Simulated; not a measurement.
Consider the formal exchange of groups at the Si–F bond: `O[Si](O)(F)Cl` + `C=C[SiH](O)Cl` → `O[SiH](Cl)/C=C\[Si](O)(O)Cl` + H–F.

Computed with an electronic-structure code on PBE0-D4/def2-TZVP structures; ΔE is electronic, products minus reactants. CBS: MP2 limit from def2 TZ/QZ plus the TZ coupled-cluster correction, frozen cores. This one scheme is used for every species. DFT in def2-TZVPP. B3LYP here is the variant with VWN-RPA as its local correlation; programs differ in this. Each species was taken in one conformer, which may not be the lowest.

Task: Is it downhill or uphill in electronic energy at CCSD(T)/CBS, and by how much? (Best estimate.)

Result: The calculation gave: Uphill: ΔE = +132.2 kJ/mol.

Task: What do these levels give: PBE-D4, r2SCAN-D4, PBE0-D4, B3LYP-D4, ωB97X-V, ωB97M-V, PBE0, MP2/def2-TZVPP, SCS-MP2/def2-TZVPP, MP2/def2-QZVPP, SCS-MP2/def2-QZVPP, CCSD/CBS(def2)? (An estimate is asked.)

Result: Computed: PBE-D4 114.4, r2SCAN-D4 135.0, PBE0-D4 121.9, B3LYP-D4 127.4, ωB97X-V 135.9, ωB97M-V 133.9, PBE0 136.6, MP2/def2-TZVPP 130.2, SCS-MP2/def2-TZVPP 139.8, MP2/def2-QZVPP 130.5, SCS-MP2/def2-QZVPP 140.3, CCSD/CBS(def2) 140.5 kJ/mol.

Largest T1 diagnostic among the species: 0.011.

In def2-TZVPP, CCSD(T) changes the Hartree–Fock value by −47.5 kJ/mol (the triples alone add −8.3 kJ/mol) and MP2 changes it by −50.6 kJ/mol. From PBE to PBE0 (25 % exact exchange), in def2-TZVPP and without D4, ΔE moves by +6.2 kJ/mol. The D4 term adds −25.4 kJ/mol with B3LYP and −14.7 kJ/mol with PBE0; it sums over pairs of atoms, weighted by their polarisabilities, and B3LYP, whose exchange is more repulsive, gets the larger term.

Wall-clock times of runs on species here (2 to 15 atoms): PBE-D4/def2-TZVPP single point (4 runs), 0.2 to 11 s each on 2 to 4 threads, plus one NVIDIA H100 GPU for one of the runs; PBE0-D4/def2-TZVP vibrational analysis (3 runs), 1.2 s to 3.6 min each on 2 to 4 threads, plus one NVIDIA H100 GPU for one of the runs. The processor was AMD EPYC 7R13 (where recorded). Some hosts and some GPUs were shared, and the program was a development build.
